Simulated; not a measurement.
The numbers below are computed, except where a source is named.
Problem. The mean radii <r> (bohr) of the occupied orbitals of an atom or ion are listed with their occupations. Level of theory: Dirac Kohn-Sham, LDA (Slater exchange, Perdew-Wang correlation), spin-unpolarised, spherical densities, finite nucleus; Fermi nuclear charge, rms radius of each element as measured or else 0.836 A^(1/3) + 0.57 fm (a radial shooting solver on a logarithmic mesh with Libxc functionals).

| orbital | occ. | <r> |
|---|---|---|
| 1s1/2 | 2 | 0.01163 |
| 2s1/2 | 2 | 0.04787 |
| 2p1/2 | 2 | 0.03806 |
| 2p3/2 | 4 | 0.04975 |
| 3s1/2 | 2 | 0.1254 |
| 3p1/2 | 2 | 0.1169 |
| 3p3/2 | 4 | 0.1378 |
| 3d3/2 | 4 | 0.1180 |
| 3d5/2 | 6 | 0.1240 |
| 4s1/2 | 2 | 0.2702 |
| 4p1/2 | 2 | 0.2666 |
| 4p3/2 | 4 | 0.3062 |
| 4d3/2 | 4 | 0.2993 |
| 4d5/2 | 6 | 0.3105 |
| 4f5/2 | 6 | 0.2921 |
| 4f7/2 | 8 | 0.2975 |
| 5s1/2 | 2 | 0.5460 |
| 5p1/2 | 2 | 0.5606 |
| 5p3/2 | 4 | 0.6437 |
| 5d3/2 | 4 | 0.7005 |
| 5d5/2 | 6 | 0.7288 |
| 6s1/2 | 2 | 1.209 |
| 6p1/2 | 2 | 1.348 |
| 6p3/2 | 4 | 1.657 |
| 5f5/2 | 6 | 1.040 |
| 5f7/2 | 8 | 1.089 |
| 7s1/2 | 2 | 3.716 |

Name the element and its charge. Open shells, if any, fill j = l - 1/2 first.

Solution. Z = 102, nobelium, charge 0: No in [Rn] 5f14 7s2. The 1s radius gives Z: for a bare nucleus <r> = (2 gamma + 1)/(2Z) with gamma = sqrt(1 - (Z/c)^2), 0.01145 bohr for Z = 102, and screening makes it slightly larger (0.01163 here). The occupations add up to 102, and the charge is Z minus that.

Cost: the run behind this took 4.2 s of wall time on one thread (processor not recorded).
